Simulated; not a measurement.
Input file for Al2(mu-Cl)2(OH)4 (Al₂Cl₂H₄O₄), SMILES [OH][Al]([OH])[Cl].[OH][Al]([OH])[Cl] (of the two monomers; the molecule is their bridged dimer), neutral, multiplicity 1, CAM-B3LYP/def2-SVPD. Geometry: B3LYP-D3(BJ)/def2-SVP. The isomer is the one that the SMILES or the coordinates give; other isomers of the formula were not compared. The values are those of a single conformer.

Input:
```yaml
crystal:
  periodic: [false, false, false]
  atoms:
    - {symbol: Al, position_ang: [1.62757057, 0.00278949, 0.00000000]}
    - {symbol: Al, position_ang: [-1.62757057, -0.00278949, -0.00000000]}
    - {symbol: Cl, position_ang: [-0.00000000, -0.00000001, -1.62651068]}
    - {symbol: O, position_ang: [2.35892464, -1.52839753, 0.00000001]}
    - {symbol: H, position_ang: [3.31041515, -1.66286548, 0.00000001]}
    - {symbol: O, position_ang: [2.53766241, 1.43157828, -0.00000001]}
    - {symbol: H, position_ang: [2.23204211, 2.34128716, -0.00000001]}
    - {symbol: Cl, position_ang: [0.00000000, 0.00000001, 1.62651068]}
    - {symbol: O, position_ang: [-2.53766241, -1.43157828, 0.00000001]}
    - {symbol: H, position_ang: [-2.23204211, -2.34128716, 0.00000001]}
    - {symbol: O, position_ang: [-2.35892464, 1.52839753, -0.00000001]}
    - {symbol: H, position_ang: [-3.31041515, 1.66286548, -0.00000001]}
basis:
  gaussian:
    orbitals: def2-SVPD
hamiltonian:
  xc: {name: CAM-B3LYP}
```

Log of the run:

```
WARN dft: RAYON_NUM_THREADS=2 ignored (pool sized by the plan → 2); use --threads N
Functional definition: CAM-B3LYP
integrals: 0.34 GiB planned
2024 factors; their error is unknown
integrals: 0.37 GiB planned
781 factors; integrals over basis functions are off by at most 3.2e-5 eV
mean field: 3.12 GiB planned
mean field evaluation 1: about -46466.1238 eV, gradient 1.0e2 eV
mean field evaluation 2: about -46444.2017 eV, gradient 1.5e2 eV
mean field evaluation 4: about -46484.8985 eV, gradient 2.5e0 eV
mean field evaluation 8: about -46484.9070 eV, gradient 3.8e-2 eV
mean field evaluation 16: about -46485.1003 eV, gradient 4.9e-5 eV
mean field -46485.10025103 eV, -1708.2959254926 hartree, gradient 4.9e-5 eV, S^2 0.000000; 0 other end points of the search recorded, 0 dependent functions left out
reference -46485.10042300 eV, -1708.2959318124 hartree; 48, 48 occupied and 178, 178 virtual orbitals, 2024 factors
Total energy: -46485.10042300 eV, -1708.2959318124 hartree
```

Self-consistency was reached.

Cost: very roughly 11 core-seconds.
